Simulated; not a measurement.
Reactions of ClFH2OSZr (`[OH][Zr]([F])([SH])[Cl]`).

Computed with an electronic-structure code on PBE0-D4/def2-TZVP structures; ΔE is electronic, products minus reactants. CCSD(T)/CBS is the MP2 limit (def2-TZVPP, def2-QZVPP) plus CCSD(T) − MP2 in def2-TZVPP, frozen cores. This one scheme is used for every species. Functionals use def2-TZVPP. Elements past krypton have def2 core potentials. For I, Zr outer-core shells are correlated without core-valence functions, which leaves a few kJ/mol of doubt a bond. Each species was taken in one conformer, which may not be the lowest.

```csv
reaction,PBE0-D4 (eV),PBE-D4 (eV),CCSD(T)/CBS(def2) (eV)
`[OH][Zr]([F])([SH])[Cl]` + CH₃NH₂ → `C[NH][Zr]([OH])([F])[Cl]` + H₂S,0.28,0.26,0.24
`[OH][Zr]([F])([SH])[Cl]` + H₂O → `[OH][Zr]([OH])([F])[SH]` + HCl,0.38,0.36,0.36
`[OH][Zr]([F])([SH])[Cl]` + `ClC(Cl)I` → `[F][Zr]([SH])([Cl])[Cl]` + `OC(Cl)I`,-0.49,-0.48,-0.36
`[OH][Zr]([F])([SH])[Cl]` + HCl → `[F][Zr]([SH])([Cl])[Cl]` + H₂O,-0.25,-0.23,-0.24
`[OH][Zr]([F])([SH])[Cl]` + `CCO` → `CC[O][Zr]([OH])([F])[Cl]` + H₂S,-0.49,-0.49,-0.57
`[OH][Zr]([F])([SH])[Cl]` + H–F → `[OH][Zr]([F])([F])[SH]` + HCl,-0.10,-0.16,-0.07
`[OH][Zr]([F])([SH])[Cl]` + `CNBF` → `C[NH][Zr]([OH])([F])[Cl]` + `FBS`,0.91,0.87,0.89
```

Largest T1 diagnostic: 0.017, for `[OH][Zr]([F])([F])[SH]`.

Wall-clock times of runs on species here: PBE0-D4/def2-TZVP vibrational analysis (14 runs), 0.8 s to 2 min each. They ran on 2 to 4 threads of various AMD EPYC, Arm Neoverse and Intel Xeon processors (where recorded), plus one NVIDIA H100 GPU for 2 of the runs. Some shared hosts and GPUs; development build.
